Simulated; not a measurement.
Values are calculated unless marked as measured or tabulated.
Dispersion coefficients C6 (hartree bohr^6) between ground-configuration atoms and ions, from the Casimir-Polder integral (3/pi) of alpha_A(iw) alpha_B(iw). Level of theory: scalar-relativistic Kohn-Sham, LB94 model potential, spin-unpolarised, spherical densities, finite nucleus; Fermi nuclear charge, rms radius of each element as measured or else 0.836 A^(1/3) + 0.57 fm (a radial shooting solver on a logarithmic mesh with Libxc functionals). Response by self-consistent Sternheimer equations with the Hartree and adiabatic LDA kernel, the relativistic mass of each level held fixed and spin-orbit coupling left out. For heavy and open-shell atoms this level of theory can miss by tens of per cent.

| C6 | Hg | Tl+ | Pb2+ | Bi3+ | At5+ | Rn6+ | Fr7+ | Ra8+ |
|---|---|---|---|---|---|---|---|---|
| Hg | 257.6 |  |  |  |  |  |  |  |
| Tl+ | 184.8 | 134.7 |  |  |  |  |  |  |
| Pb2+ | 141.3 | 104.2 | 81.32 |  |  |  |  |  |
| Bi3+ | 112.4 | 83.64 | 65.72 | 53.40 |  |  |  |  |
| At5+ | 76.57 | 57.75 | 45.86 | 37.59 | 26.82 |  |  |  |
| Rn6+ | 64.81 | 49.15 | 39.20 | 32.24 | 23.13 | 20.00 |  |  |
| Fr7+ | 55.53 | 42.32 | 33.88 | 27.95 | 20.16 | 17.46 | 15.28 |  |
| Ra8+ | 48.07 | 36.79 | 29.56 | 24.45 | 17.72 | 15.38 | 13.48 | 11.91 |

Static polarisabilities (bohr^3): Hg ([Hg]) 27.73, Tl+ ([Hg]) 17.16, Pb2+ ([Hg]) 11.90, Bi3+ ([Hg]) 8.796, At5+ ([Hg]) 5.390, Rn6+ ([Hg]) 4.381, Fr7+ ([Hg]) 3.624, Ra8+ ([Hg]) 3.040. The combination rule 2 Ca Cb / ((alpha_b/alpha_a) Ca + (alpha_a/alpha_b) Cb) gives 15.35 for Rn6+-Ra8+, against 15.38 from the integral.

Time and hardware: 8 timed runs behind this needed 0.94 to 1.1 s of wall time each (median 0.98 s), on one thread (processor not recorded).
